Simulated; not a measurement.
CH₃F₃Ti⁺, that is TiMeF3 with one electron fewer. The state is a doublet with charge 1. Geometry r2SCAN-D4/def2-SVP, that of the neutral singlet; atoms count from 1.

```xyz
8

Ti   -0.268   -0.488    0.793
C     0.296    0.539   -0.876
H    -0.311    0.199   -1.733
H     1.364    0.347   -1.076
H     0.135    1.618   -0.709
F     0.744    0.080    2.092
F    -0.011   -2.175    0.450
F    -1.948   -0.120    1.060
```

Problem. Estimate the Mulliken populations from the PBE0/def2-TZVP orbitals of the program.

Solution. 
```
atom  charge (e)  spin (α − β)  d electrons
 Ti1        1.58          0.24         1.94
  C2       -0.39          0.77            –
  H3        0.26          0.00            –
  H4        0.26          0.00            –
  H5        0.26          0.00            –
  F6       -0.33         -0.01            –
  F7       -0.33         -0.01            –
  F8       -0.33         -0.01            –
```
Mulliken values and Mayer orders depend strongly on the basis.

Problem. Where does the spin sit?

Solution. Summed by element: Ti 0.24, C 0.77, H 0.01, F -0.02, of 1 unpaired in all. Largest on single atoms: C2 0.77, Ti1 0.24, F8 -0.01.

Problem. And the Mayer bond orders between bonded heavy atoms (over 0.3)?

Solution. Ti1–C2 0.52 (2.04 Å); Ti1–F6 1.12 (1.74 Å); Ti1–F7 1.12 (1.74 Å); Ti1–F8 1.12 (1.74 Å).
